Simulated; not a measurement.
Stepwise reaction of `COB(O)O` with ammonia, as a gas-phase model of exchange steps in deposition or etching. ΔE in kJ/mol; ΔG adds harmonic PBE0-D4 terms to CCSD(T)/CBS, at 1 bar.

Gas-phase electronic energies from the program, PBE0-D4/def2-TZVP geometries. CCSD(T)/CBS adds triple-zeta CCSD(T) − MP2 to the extrapolated MP2 energy (def2 sets, frozen cores). This one scheme is used for every species. DFT in def2-TZVPP. B3LYP here is the variant with VWN-RPA as its local correlation; programs differ in this. Each species was taken in one conformer, which may not be the lowest.

```
step                           reaction  PBE-D4  B3LYP-D4  ωB97M-V  CCSD(T)/CBS  ΔG(400 K)
   1  `COB(O)O` + NH₃ → `COB(N)O` + H₂O    31.0      33.7     34.0         31.5       29.9
   2  `COB(N)O` + NH₃ → `COB(N)N` + H₂O    37.0      38.8     39.0         36.1       29.0
```

Q: By hand: ΔE of the 2 steps together at CCSD(T)/CBS.

A: (31.5) + (36.1) = 67.6 kJ/mol, or 33.8 kJ/mol a step.

In ΔE the steps differ by no more than 4.6 kJ/mol. All are uphill at CCSD(T)/CBS. ΔG lies between 29.0 and 29.9 kJ/mol a step. PBE-D4 differs from CCSD(T)/CBS by -0.5 to 0.9 kJ/mol a step. Isolated molecules leave out the surface, adducts and barriers. Largest T1 diagnostic: 0.012.

Wall-clock times of runs on species here (3 to 12 atoms): PBE-D4/def2-TZVPP single point (5 runs), 0.25 to 1.9 s each; CCSD(T)/def2-TZVPP single point (5 runs), 0.3 s to 2.3 min each. They ran on 2 to 4 threads of AMD EPYC 7R13 or Arm Neoverse V2 (where recorded). Some hosts were shared, so the times are rough. The program was a development build.
